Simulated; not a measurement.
All-electron atom: Th5+ in [Hg] 6p5 (the NIST ground configuration).

All-electron calculation, scalar-relativistic Kohn-Sham, r2SCAN, spin-polarised, spherical densities, finite nucleus; open shells are filled with parallel spins first (spin-orbit coupling, left out, can overturn this in heavy ions); meta-GGA in the generalised Kohn-Sham scheme; Fermi nuclear charge, rms radius 5.7848 fm. Program: a radial shooting solver on a logarithmic mesh with Libxc functionals.

Energy parts (hartree):
part                       energy
total                 -26432.0185
kinetic                30778.9803
electron-nucleus      -66479.1690
Hartree                 9720.4978
exchange-correlation    -452.3277

Orbitals (lengths in bohr, moments of r in powers of bohr; r(90%) holds 90 % of the orbital's charge):
| orbital | occ. | eigenvalue (hartree) | r(90%) |
|---|---|---|---|
| 1s up | 1 | -4045.544 | 0.0261 |
| 1s down | 1 | -4045.541 | 0.0261 |
| 2s up | 1 | -752.9640 | 0.0924 |
| 2s down | 1 | -752.9635 | 0.0924 |
| 2p up | 3 | -630.6971 | 0.0897 |
| 2p down | 3 | -630.6956 | 0.0897 |
| 3s up | 1 | -190.5730 | 0.224 |
| 3s down | 1 | -190.5721 | 0.224 |
| 3p up | 3 | -156.3029 | 0.234 |
| 3p down | 3 | -156.3017 | 0.234 |
| 3d up | 5 | -125.4037 | 0.220 |
| 3d down | 5 | -125.4025 | 0.220 |
| 4s up | 1 | -49.54372 | 0.474 |
| 4s down | 1 | -49.54144 | 0.474 |
| 4p up | 3 | -38.29480 | 0.514 |
| 4p down | 3 | -38.29255 | 0.514 |
| 4d up | 5 | -26.54145 | 0.548 |
| 4d down | 5 | -26.53888 | 0.548 |
| 4f up | 7 | -13.97935 | 0.576 |
| 4f down | 7 | -13.97656 | 0.575 |
| 5s up | 1 | -12.30678 | 0.986 |
| 5s down | 1 | -12.30077 | 0.987 |
| 5p up | 3 | -8.87939 | 1.12 |
| 5p down | 3 | -8.87534 | 1.12 |
| 5d up | 5 | -5.13341 | 1.35 |
| 5d down | 5 | -5.12716 | 1.35 |
| 6s up | 1 | -3.40174 | 2.12 |
| 6s down | 1 | -3.36254 | 2.12 |
| 6p up | 3 | -2.50189 | 2.49 |
| 6p down | 2 | -2.45834 | 2.49 |

The highest occupied level is 6p down at -66.895 eV. For comparison, the ionisation energy in NIST's Atomic Spectra Database is 69 eV (theoretical). In exact Kohn-Sham theory the highest level is minus the ionisation energy, but local and semilocal functionals leave it too shallow, through self-interaction and a potential that decays too fast; potentials with the right tail come closer. Spin moment in Bohr magnetons: 1.

Run time: the calculation behind this needed 0.33 s on one thread (processor not recorded).
